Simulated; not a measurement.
Coupled-cluster diagnostics for Cu(AsH3)Ph (C6H8AsCu).

Geometry of the singlet (r2SCAN-D4/def2-SVP):

```xyz
16

Cu   -1.5180    0.0321    0.8417
As   -3.5382   -0.0049    1.9201
H    -3.6917    0.5375    3.3245
H    -4.2311   -1.3264    2.1719
H    -4.7373    0.7049    1.3303
C     0.1421    0.0236   -0.0668
C     1.3646   -0.1699    0.6150
C     2.5952   -0.1869   -0.0523
C     2.6443   -0.0083   -1.4384
C     1.4532    0.1873   -2.1444
C     0.2287    0.2022   -1.4659
H     1.3680   -0.3150    1.7025
H     3.5213   -0.3413    0.5126
H     3.6042   -0.0210   -1.9647
H     1.4779    0.3285   -3.2307
H    -0.6834    0.3576   -2.0555
```

Correlated methods freeze 24 core orbitals; core or outer-core shells of As are correlated, in sets that lack core-valence functions.

Estimate the CCSD(T) correlation energy, the shares of MP2 and (T), T1 and the reference's ⟨S²⟩ for: charge 0, singlet, own geometry in def2-SVP; and the rough time on 2 threads of AMD EPYC 7R13 on a shared host and a share (18 GiB) of an NVIDIA H100 80GB HBM3.


```json
{"state": "charge 0, singlet, own geometry", "basis": "def2-SVP", "correlation (eV)": "-39.102", "MP2 share (%)": "95.5", "(T) share (%)": "4.4", "T1": "0.018", "⟨S²⟩ (pure)": "0.00 (0.00)", "wall time": "8.5 s", "remarks": "restricted SCF unstable"}
```
Customary marks for T1 are 0.02 (closed shells), 0.045 (open shells) and about 0.05 (3d metals). T1 stays under 0.02 throughout.
